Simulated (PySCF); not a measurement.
C4HCl2F, SMILES C(#C)C(=C(Cl)Cl)F. Heavy atoms are numbered as in [CH:1]#[C:2][C:3]([F:4])=[C:5]([Cl:6])[Cl:7]. Hydrogens are named by the atom that carries them.

Geometry optimised at ωB97X-D3(BJ)/def2-SVP. This is a generated structure with no PubChem entry under its InChIKey; it may be hypothetical.

Level of theory: PBE/def2-TZVP (PySCF).

ESP charges are fitted to the potential on shells at 1.4 to 2.0 van der Waals radii. Atomic charges (e), one atom of each kind:

```json
[
 {"atom": "C1 (CH)", "IAO": "-0.18", "ESP fit": "-0.34", "Mulliken": "-0.09", "meta-Löwdin": "-0.15", "Löwdin": "-0.04"},
 {"atom": "C2", "IAO": "-0.05", "ESP fit": "-0.10", "Mulliken": "0.01", "meta-Löwdin": "-0.05", "Löwdin": "-0.09"},
 {"atom": "C3", "IAO": "0.24", "ESP fit": "0.48", "Mulliken": "0.05", "meta-Löwdin": "0.24", "Löwdin": "-0.37"},
 {"atom": "F4", "IAO": "-0.23", "ESP fit": "-0.17", "Mulliken": "-0.13", "meta-Löwdin": "-0.22", "Löwdin": "0.25"},
 {"atom": "C5", "IAO": "-0.11", "ESP fit": "-0.29", "Mulliken": "0.03", "meta-Löwdin": "-0.07", "Löwdin": "-0.79"},
 {"atom": "Cl6", "IAO": "0.06", "ESP fit": "0.06", "Mulliken": "-0.02", "meta-Löwdin": "0.04", "Löwdin": "0.46"},
 {"atom": "H on C1", "IAO": "0.21", "ESP fit": "0.30", "Mulliken": "0.18", "meta-Löwdin": "0.18", "Löwdin": "0.14"}
]
```

Computed Mayer and Wiberg (Löwdin basis) orders of the bonds:
```
bond    Mayer  Wiberg
------  -----  ------
C1–C2    2.62    2.86
C2–C3    1.27    1.30
C3–F4    1.18    1.74
C3–C5    1.67    1.82
C5–Cl6   1.20    1.77
C5–Cl7   1.19    1.78
```
